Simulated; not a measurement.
Reactions of `[NH2][Zr]([NH2])([NH2])[OH]`.

Program: an electronic-structure code. Geometries: PBE0-D4/def2-TZVP. ΔE: electronic, gas phase. CCSD(T)/CBS is the MP2 limit (def2-TZVPP, def2-QZVPP) plus CCSD(T) − MP2 in def2-TZVPP, frozen cores. This one scheme is used for every species. Elements past krypton have def2 core potentials. For I, Zr outer-core shells are correlated without core-valence functions, which leaves a few kJ/mol of doubt a bond. Each species was taken in one conformer, which may not be the lowest.

Problem. Order these by ΔE at CCSD(T)/CBS, lowest first. (Best estimate.)
A. `[NH2][Zr]([NH2])([NH2])[OH]` + HI → `[NH2][Zr]([NH2])([NH2])[I]` + H₂O
B. `[NH2][Zr]([NH2])([NH2])[OH]` + NH₃ → `[NH2][Zr]([NH2])([NH2])[NH2]` + H₂O
C. `[NH2][Zr]([NH2])([NH2])[OH]` + H₂O → `[NH2][Zr]([NH2])([OH])[OH]` + NH₃
D. `[NH2][Zr]([NH2])([NH2])[OH]` + CH₄ → `[CH3][Zr]([NH2])([NH2])[NH2]` + H₂O

Solution. C (-65.4 kJ/mol), A (-51.2 kJ/mol), B (+70.7 kJ/mol), D (+179.4 kJ/mol).

Largest T1 diagnostic: 0.016, for `[NH2][Zr]([NH2])([OH])[OH]`.

Wall times of runs on species here: PBE0-D4/def2-TZVP vibrational analysis (9 runs), 0.8 s to 3.8 min each. They ran on 2 to 4 threads of various AMD EPYC and Arm Neoverse processors (where recorded), plus one NVIDIA H100 GPU for 2 of the runs. Some shared hosts and GPUs; development build.
